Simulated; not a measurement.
An input meant for MnN octafluoroporphyrin (C₂₀H₄F₈MnN₅) (charge 0, singlet).

```yaml
crystal:
  periodic: [false, false, false]
  atoms:
    - {symbol: F, position_ang: [-2.539229, 4.834543, -0.099847]}
    - {symbol: C, position_ang: [-1.509820, 3.993248, -0.069054]}
    - {symbol: C, position_ang: [-0.166083, 4.265210, -0.071316]}
    - {symbol: F, position_ang: [0.455057, 5.440566, -0.104887]}
    - {symbol: C, position_ang: [0.515398, 2.990757, -0.041562]}
    - {symbol: C, position_ang: [1.899567, 2.867639, -0.038652]}
    - {symbol: C, position_ang: [2.551293, 1.640323, -0.042497]}
    - {symbol: N, position_ang: [1.953509, 0.396444, -0.033334]}
    - {symbol: C, position_ang: [2.987967, -0.517055, -0.040721]}
    - {symbol: C, position_ang: [2.864856, -1.901215, -0.035418]}
    - {symbol: C, position_ang: [1.637543, -2.552964, -0.039416]}
    - {symbol: N, position_ang: [0.393667, -1.955168, -0.031946]}
    - {symbol: C, position_ang: [-0.519839, -2.989627, -0.039471]}
    - {symbol: C, position_ang: [-1.904000, -2.866488, -0.034914]}
    - {symbol: C, position_ang: [-2.555718, -1.639159, -0.038826]}
    - {symbol: N, position_ang: [-1.957943, -0.395274, -0.030984]}
    - {symbol: C, position_ang: [-2.992426, 0.518207, -0.037569]}
    - {symbol: C, position_ang: [-2.869291, 1.902362, -0.032700]}
    - {symbol: C, position_ang: [-1.641987, 2.554105, -0.038299]}
    - {symbol: N, position_ang: [-0.398099, 1.956312, -0.032227]}
    - {symbol: C, position_ang: [-4.266892, -0.163239, -0.067306]}
    - {symbol: F, position_ang: [-5.442293, 0.457943, -0.098346]}
    - {symbol: C, position_ang: [-3.994886, -1.506971, -0.068188]}
    - {symbol: F, position_ang: [-4.836170, -2.536344, -0.100214]}
    - {symbol: C, position_ang: [0.161604, -4.264095, -0.069438]}
    - {symbol: F, position_ang: [-0.459586, -5.439469, -0.101320]}
    - {symbol: C, position_ang: [1.505341, -3.992123, -0.069290]}
    - {symbol: F, position_ang: [2.534710, -4.833422, -0.101093]}
    - {symbol: C, position_ang: [4.262408, 0.164375, -0.072240]}
    - {symbol: F, position_ang: [5.437756, -0.456844, -0.104476]}
    - {symbol: C, position_ang: [3.990425, 1.508110, -0.073472]}
    - {symbol: F, position_ang: [4.831691, 2.537447, -0.107183]}
    - {symbol: H, position_ang: [2.506662, 3.782883, -0.047184]}
    - {symbol: H, position_ang: [3.780114, -2.508302, -0.042528]}
    - {symbol: H, position_ang: [-2.511125, -3.781729, -0.042121]}
    - {symbol: H, position_ang: [-3.784556, 2.509454, -0.038925]}
    - {symbol: Mn, position_ang: [-0.001989, 0.000680, 0.357058]}
    - {symbol: N, position_ang: [-0.001136, 0.000981, 1.849707]}
basis:
  gaussian: {orbitals: "6-31G*", fitting: {mean_field: def2-universal-jkfit}}
hamiltonian: {xc: {name: HF}}
correlation: {method: mp2, frozen_orbitals: {F: 9}}
scf: {omitted_lower_state_checks: [starts]}
output: {forces: true}
```

```sh
$ dft run in.yaml --threads 2 --pin off --events-out ev --progress --plain --max-ram 20480MiB --backend cuda --devices 0, --max-vram 18GiB
```

Output, abridged:

```
Functional definition: HF
Error: "frozen_orbitals" has no count for C
```

Q: Something in this input is off. What?

A: Frozen orbitals are typed for one element alone, and the program wants a count for each (the count typed has to fit that element's core, too). The program refused the input.

Cost: the run behind this (38 atoms in its input) lasted 1 s of wall time on one NVIDIA H100 GPU, with 2 threads of AMD EPYC 7R13. The host and GPU were shared, and the program was a development build.
